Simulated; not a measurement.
Computed order of ionisation of phosphorus. At each step one electron was removed from each of the four highest sub-shells of the ion before, moves of one valence electron (up to charge 6) and the configuration listed by NIST were tried, and the lowest configuration was kept. Code: a radial shooting solver on a logarithmic mesh with Libxc functionals. Model: scalar-relativistic Kohn-Sham, PBE, spin-polarised, spherical densities, finite nucleus; Fermi nuclear charge, rms radius of each element as measured or else 0.836 A^(1/3) + 0.57 fm. Open shells are filled with parallel spins first.

species  lowest configuration found  NIST configuration  margin to the next tried (eV)  IE (eV)  NIST IE (eV)       kind
P                      [Ne] 3s2 3p3                same                          8.357   10.538        10.487       exp.
P+                     [Ne] 3s2 3p2                same                          5.708   19.867        19.769  semi-emp.
P2+                    [Ne] 3s2 3p1                same                          6.888   30.082        30.203       exp.
P3+                        [Ne] 3s2                same                          8.468   51.403        51.444       exp.
P4+                        [Ne] 3s1                same                         10.881   65.663        65.025       exp.
P5+                            [Ne]                same                         134.88   220.85        220.43  semi-emp.
P6+                    [He] 2s2 2p5                same                         47.703   264.13         263.6  semi-emp.
P7+                    [He] 2s2 2p4                same                         45.735   308.90         309.6  semi-emp.
P8+                    [He] 2s2 2p3                same                         43.287   373.48         372.3  semi-emp.
P9+                    [He] 2s2 2p2                same                         20.291   425.81         424.4  semi-emp.
P10+                   [He] 2s2 2p1                same                         20.530   479.22        479.44  semi-emp.
P11+                       [He] 2s2                same                         21.974   558.21         560.6  semi-emp.
P12+                       [He] 2s1                same                         2106.3   613.10        611.74     theory
P13+                           [He]                same                         2122.4   2816.2        2816.9     theory

Reference values: NIST Atomic Spectra Database (exp. = measured, semi-emp. = semi-empirical, theory = theoretical value adopted there). Open shells are spherical and high-spin; term and fine-structure splittings are not resolved.

Timing: 15 timed runs behind this took 0.04 to 4.3 s of wall time each (median 0.11 s), on one thread (processor not recorded).
